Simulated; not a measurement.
Species: Se I. Configuration: [Ar] 3d8 4s2 4p4 4d2 (not the ground configuration). All-electron calculation, scalar-relativistic Kohn-Sham, PBE, spin-polarised, spherical densities, point nucleus; open shells are filled with parallel spins first. Program: a radial shooting solver on a logarithmic mesh with Libxc functionals.

X-ray form factor f0, the Fourier transform of the density (f0(0) = 34):

sin(theta)/lambda (1/angstrom)  f0 (electrons)
0.05                                    32.844
0.1                                     30.659
0.15                                    28.368
0.2                                     26.164
0.25                                    24.159
0.3                                     22.401
0.4                                     19.513
0.5                                     17.130
0.6                                     15.001
0.8                                     11.412
1                                        8.898
1.25                                     7.069
1.5                                      6.070
2                                        4.792

Cost: the run behind this took 0.22 s (wall time) on one thread (processor not recorded).
